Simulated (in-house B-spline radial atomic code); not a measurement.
## Removing one electron from Ts5+

Closed shell [Rn] 5f14 6d10 7s2. Computed with a B-spline radial code for spherical atoms: Koopmans values of Dirac-Hartree-Fock plus a diagonal self-energy, in second order or with its direct term screened (direct RPA, with the hole-particle interaction, or full time-dependent Hartree-Fock), linearised in energy; no-pair Dirac-Coulomb Hamiltonian, finite nucleus. Shifts add to the Koopmans value (the ΔSCF shift is orbital relaxation alone); the final value takes TDHF screening with Breit and QED.

The configuration is carried over from the isoelectronic series.

Command:
```bash
python run_mb.py task.json out
```
Settings (nuclear radius in fm, box in bohr, cutoff in hartree):
```
basis_form          2
Z                   117
core_configuration  [Rn] 5f14 6d10 7s2
rms_radius          6.1289
mass_number         294
speed_of_light      137.036
box_radius          10.79
lmax                7
intervals           61
virtual_cutoff      54756.0
```

Run time, properties included: 2.5 min on 1 thread of Arm Neoverse V1, with other jobs on the host.

Energies in eV:

```csv
subshell,Koopmans,ΔSCF shift,second order,direct RPA,hole-particle,TDHF,Breit + QED,final
7s1/2,76.44,-0.472,?,?,?,?,?,?
```

(1) What does the self-energy do to 7s1/2?

## Answers

(1) It shifts the removal energy by 2.187 eV in second order, 1.137 with direct RPA, 1.203 with the hole-particle term and 1.326 with TDHF screening (quasi-particle weight 0.977); Breit and QED add -0.252 eV. The final value is 77.52 eV.
